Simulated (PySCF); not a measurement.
PySCF input:

```python
from pyscf import gto, scf, dft

mol = gto.M(
    atom='''
    Ge   -0.00000000   -0.00000000   -1.54512964
    Te    0.00000000    0.00000000    0.95084901
    ''',
    basis='def2-tzvpd',
    ecp='def2-tzvp',
    charge=-1,
    spin=1,
    symmetry='C2v',
    verbose=4,
)

mf = dft.UKS(mol, xc='tpssh').density_fit(auxbasis='def2-universal-jkfit')
mf.grids.level = 3
mf.conv_tol = 1e-9
mf.max_cycle = 100
mf.max_memory = 1500
mf.kernel()
if not mf.converged:
    mf = mf.newton()
    mf.kernel(mf.make_rdm1())
mf.analyze()
```

Q: Predict the final energy.

A: -2344.97531 Eh (TPSSh/def2-TZVPD).
